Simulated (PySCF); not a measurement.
**Finite-field polarisability of Br (bromine, neutral)**

[Ar] 3d10 4s2 4p5, 2P determinant. All numbers are calculated (PySCF 2.14, the non-relativistic Hamiltonian (point nucleus), in def2-QZVPPD (12s8p5d4f1g, 98 functions)). Frozen: [Ar] 3d10. Energy changes in a uniform field (μhartree):

```tsv
axis	F (au)	HF	MP2	CCSD	CCSD(T)
x	0.0033	-101.698	-103.314	-102.852	-103.267
x	0.0066	-406.876	-413.354	-411.506	-413.173
y	0.0031	-101.550	-103.472	-102.756	-103.368
y	0.0062	-406.376	-414.087	-411.221	-413.677
```

By symmetry the remaining axis equals y.

Question: Derive α along x at CCSD(T) from the two fields.

Answer: With ΔE = −αF²/2 − γF⁴/24, α = −(16 ΔE(F) − ΔE(2F))/(6F²) = 18.96 bohr³.

Question: And the mean polarisability at each level?

Answer: The components xx, yy, zz at CCSD(T) are 18.96, 21.51, 21.51, the third axis being equal by symmetry to one of the two computed. Means: HF 20.31, MP2 20.68, CCSD 20.55, CCSD(T) 20.66 bohr³. Reference: 21 ± 1 bohr³ (recommended; Schwerdtfeger and Nagle, table of static dipole polarizabilities (2023 update)).

The PySCF run behind this took 3.5 min of wall time on one thread of Arm Neoverse N1. The host was shared with other jobs, which can slow a run. Work shared with other runs, such as the integrals, isn't counted.
